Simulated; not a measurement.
Results of a calculation; reference values are marked as such.
Fr2+, 85 electrons, occupied as [Xe] 4f14 5d9.5 6s2 6p5 7s0.5 (fractional occupations, a model configuration). Level of theory: Dirac Kohn-Sham, BLYP, spin-unpolarised, spherical densities, point nucleus; open shells fill j = l - 1/2 first (a radial shooting solver on a logarithmic mesh with Libxc functionals).

Normalised radial functions P(r) = r R(r) (large component), r in bohr:

| r | 6s1/2 | 6p3/2 |
|---|---|---|
| 0.00109 | 0.0545 | 0.0010 |
| 0.001761 | 0.0733 | 0.0025 |
| 0.002823 | 0.0936 | 0.0058 |
| 0.004527 | 0.1096 | 0.0132 |
| 0.007315 | 0.1083 | 0.0290 |
| 0.01173 | 0.0688 | 0.0578 |
| 0.0188 | -0.0247 | 0.1007 |
| 0.03039 | -0.1424 | 0.1368 |
| 0.04871 | -0.1479 | 0.0990 |
| 0.07873 | 0.0797 | -0.0694 |
| 0.1262 | 0.2343 | -0.1895 |
| 0.2023 | -0.1418 | 0.0579 |
| 0.327 | -0.2540 | 0.2566 |
| 0.5243 | 0.4272 | -0.2251 |
| 0.8472 | 0.0840 | -0.3000 |
| 1.358 | -0.8596 | 0.5051 |
| 2.178 | -0.6485 | 0.7679 |
| 3.519 | -0.1234 | 0.3076 |
| 5.642 | -0.0048 | 0.0340 |
| 9.045 | 0.0000 | 0.0006 |

6s1/2: eigenvalue -46.291 eV, 5 radial nodes at r = 0.0170, 0.0690, 0.178, 0.395, 0.879 bohr, <r> = 1.71 bohr, 90 % of the charge inside 2.44 bohr. 6p3/2: eigenvalue -27.317 eV, 4 radial nodes at r = 0.0667, 0.188, 0.439, 1.03 bohr, <r> = 2.17 bohr, 90 % of the charge inside 3.14 bohr.

Cost: the calculation behind this took 0.26 s (wall time) on one thread (processor not recorded).
